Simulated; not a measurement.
Saddle point of CH8OSSi, singlet (CH₆OSi ([CH3][O][SiH3]) + H₂S → SiH₄S ([SiH3][SH]) + CH₄O ([CH3][OH]); bonds formed: Si1–S8, O2–H7; bonds broken: Si1–O2, H7–S8), PBE0-D4/def2-TZVP structure:

Si1  (-0.107, 0.917, 0.903)
O2  (0.016, -0.181, -0.544)
C3  (-0.981, -1.106, -0.990)
H4  (-1.581, 1.075, 0.609)
H5  (0.379, 2.311, 0.802)
H6  (-0.123, 0.262, 2.233)
H7  (1.022, -0.482, -0.372)
S8  (2.318, 0.134, 0.777)
H9  (-1.953, -0.644, -0.829)
H10  (-0.825, -1.293, -2.051)
H11  (-0.911, -2.035, -0.422)
H12  (2.745, 1.043, -0.115)
(Å)

Energies are electronic, without zero-point energy. Barriers and step energies count from the start structure reached by relaxing down the imaginary mode; all methods use the PBE0-D4 structures, on which another method's saddle can fall below an end. Basis: def2-TZVPP, with def2-QZVPP for the basis limit; cores frozen in the correlated methods. B3LYP uses VWN-RPA correlation. Extrapolation: Hartree–Fock as exp(−7.88 √X), correlation as X^−2.97.

| method | barrier (kJ/mol) | step energy (kJ/mol) |
| --- | --- | --- |
| SPW92 | ? | 19.9 |
| PBE-D4 | 93.7 | 15.9 |
| BLYP-D4 | 116.3 | 30.1 |
| r2SCAN-D4 | 107.4 | 25.1 |
| B97M-V | 124.7 | 29.6 |
| PBE0-D4 | 106.1 | 18.7 |
| B3LYP-D4 | ? | 31.6 |
| r2SCAN0-D4 | 114.5 | 25.7 |
| BHLYP-D4 | 139.4 | 35.5 |
| CAM-B3LYP-D4 | 131.0 | 37.0 |
| wB97X-V | 127.0 | 28.9 |
| wB97M-V | ? | 28.3 |
| B2PLYP | 131.3 | 34.7 |
| PBE-QIDH | 117.8 | 25.7 |
| RPA on PBE | 135.5 | 35.3 |
| HF | 187.0 | 45.3 |
| MP2 | 122.8 | 31.8 |
| CCSD | 141.0 | 34.6 |
| CCSD(T) | 130.5 | 32.2 |

(1) Fill in the withheld barriers. (To be estimated.)

T1 diagnostic: at most 0.012.

Results:

(1) By the calculation: wB97M-V 120.7; B3LYP-D4 124.7; SPW92 65.5 kJ/mol. Each is the energy of the saddle less that of the start structure, by the same method.

For comparison, the barrier by CCSD(T) at an estimated basis limit (MP2 extrapolated from triple and quadruple zeta, plus CCSD(T) − MP2 in triple zeta) is 125.3 kJ/mol.

Labels in which every atom is bracketed show which atoms are joined, not bond orders.

For scale, one of the runs: CCSD(T)/def2-TZVPP, 258 basis functions, launched by `dft run in.yaml --threads 4 --pin off --events-out ev --progress --plain --max-ram 9574MiB`. Hardware: 4 CPU threads of an Intel Xeon, shared host. Wall time 2.7 min; peak host memory 5.7 GiB.
